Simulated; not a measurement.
The hafnium ion Hf+, configuration [Xe] 4f14 5d1 6s1 6d1 (not the ground configuration). Method: scalar-relativistic Kohn-Sham, MS2 meta-GGA, spin-polarised, spherical densities, finite nucleus; open shells are filled with parallel spins first (spin-orbit coupling, left out, can overturn this in heavy ions); meta-GGA in the generalised Kohn-Sham scheme; Fermi nuclear charge, rms radius 5.347 fm; computed with a radial shooting solver on a logarithmic mesh with Libxc functionals.

Normalised radial functions P(r) = r R(r), r in bohr:

r           5p up  5p down  4f down
0.003027   0.0093   0.0094   0.0000
0.004931   0.0207   0.0209   0.0000
0.008032   0.0448   0.0452   0.0000
0.01319    0.0918   0.0927   0.0002
0.02149    0.1644   0.1659   0.0011
0.035      0.2321   0.2342   0.0060
0.05748    0.1825   0.1842   0.0299
0.09364   -0.0967  -0.0976   0.1214
0.1525    -0.3379  -0.3410   0.3818
0.2485     0.0588   0.0595   0.8479
0.4081     0.5016   0.5061   1.2199
0.6648    -0.2400  -0.2430   1.0689
1.083     -0.9900  -0.9973   0.5995
1.778     -0.6471  -0.6409   0.2084
2.897     -0.1388  -0.1317   0.0399
4.72      -0.0069  -0.0061   0.0028
7.689     0.0000  0.0000   0.0000
12.63     0.0000  0.0000   0.0000
20.57     0.0000  0.0000   0.0000

5p up: eigenvalue -48.860 eV, 3 radial nodes at r = 0.0818, 0.238, 0.597 bohr, <r> = 1.34 bohr, 90 % of the charge inside 1.96 bohr. 5p down: eigenvalue -48.123 eV, 3 radial nodes at r = 0.0818, 0.238, 0.596 bohr, <r> = 1.33 bohr, 90 % of the charge inside 1.94 bohr. 4f down: eigenvalue -29.805 eV, 0 radial nodes, <r> = 0.673 bohr, 90 % of the charge inside 1.14 bohr.

The run behind this took 0.28 s of wall time on one thread (processor not recorded).
